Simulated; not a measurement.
The numbers below are computed, except where a source is named.
All-electron atom: Es+ in [Rn] 5f9.5 6d1.5 7s1 (fractional occupations, a model configuration). Code: a radial shooting solver on a logarithmic mesh with Libxc functionals. Model: scalar-relativistic Kohn-Sham, r2SCAN, spin-unpolarised, spherical densities, finite nucleus; meta-GGA in the generalised Kohn-Sham scheme; Fermi nuclear charge, rms radius 5.85 fm (estimated from 0.836 A^(1/3) + 0.57 fm).

Normalised radial functions P(r) = r R(r), r in bohr:

r	5d	5f	7s
0.0005966	0.0000	0.0000	0.0216
0.0007001	0.0000	0.0000	0.0239
0.000815	0.0000	0.0000	0.0262
0.0009565	0.0000	0.0000	0.0288
0.001122	0.0001	0.0000	0.0315
0.001317	0.0001	0.0000	0.0343
0.001533	0.0001	0.0000	0.0370
0.001799	0.0002	0.0000	0.0398
0.002112	0.0003	0.0000	0.0426
0.002478	0.0004	0.0000	0.0452
0.002885	0.0006	0.0000	0.0473
0.003385	0.0010	0.0000	0.0490
0.003973	0.0015	0.0000	0.0500
0.004662	0.0023	0.0000	0.0498
0.005428	0.0033	0.0000	0.0485
0.006369	0.0050	0.0000	0.0454
0.007474	0.0076	0.0001	0.0402
0.008771	0.0113	0.0001	0.0326
0.01021	0.0165	0.0002	0.0230
0.01198	0.0245	0.0004	0.0103
0.01406	0.0359	0.0007	-0.0049
0.0165	0.0521	0.0013	-0.0219
0.01937	0.0747	0.0023	-0.0394
0.02254	0.1038	0.0038	-0.0549
0.02646	0.1442	0.0065	-0.0675
0.03105	0.1960	0.0108	-0.0735
0.03643	0.2596	0.0180	-0.0697
0.04241	0.3294	0.0285	-0.0550
0.04977	0.4077	0.0454	-0.0273
0.05841	0.4812	0.0706	0.0104
0.06854	0.5343	0.1068	0.0518
0.0798	0.5473	0.1537	0.0853
0.09364	0.4998	0.2175	0.1026
0.1099	0.3712	0.2949	0.0910
0.129	0.1564	0.3806	0.0468
0.1501	-0.1106	0.4597	-0.0182
0.1762	-0.4118	0.5244	-0.0902
0.2067	-0.6603	0.5491	-0.1368
0.2426	-0.7710	0.5114	-0.1309
0.2824	-0.6884	0.4025	-0.0685
0.3315	-0.3880	0.2074	0.0390
0.389	0.0809	-0.0561	0.1460
0.4565	0.6089	-0.3558	0.1998
0.5357	1.0583	-0.6451	0.1646
0.6236	1.3081	-0.8658	0.0511
0.7318	1.3395	-1.0059	-0.1111
0.8588	1.1684	-1.0402	-0.2514
1.008	0.8845	-0.9815	-0.3095
1.173	0.5992	-0.8646	-0.2617
1.377	0.3488	-0.7081	-0.1121
1.616	0.1765	-0.5446	0.0995
1.896	0.0766	-0.3941	0.3191
2.207	0.0296	-0.2741	0.4910
2.59	0.0090	-0.1758	0.6035
3.04	0.0022	-0.1053	0.6326
3.567	0.0004	-0.0585	0.5823
4.153	0.0001	-0.0309	0.4794
4.873	0.0000	-0.0143	0.3438
5.719	0.0000	-0.0057	0.2139
6.711	0.0000	-0.0019	0.1137
7.813	0.0000	-0.0006	0.0531
9.168	0.0000	-0.0001	0.0197
10.76	0.0000	0.0000	0.0059

5d: eigenvalue -149.16 eV, 2 radial nodes at r = 0.141, 0.379 bohr, <r> = 0.756 bohr, 90 % of the charge inside 1.10 bohr. 5f: eigenvalue -18.040 eV, 1 radial node at r = 0.377 bohr, <r> = 1.09 bohr, 90 % of the charge inside 1.72 bohr. 7s: eigenvalue -10.504 eV, 6 radial nodes at r = 0.0134, 0.0561, 0.144, 0.314, 0.657, 1.50 bohr, <r> = 3.38 bohr, 90 % of the charge inside 4.88 bohr.

The calculation behind this took 0.21 s of wall time on one thread (processor not recorded).
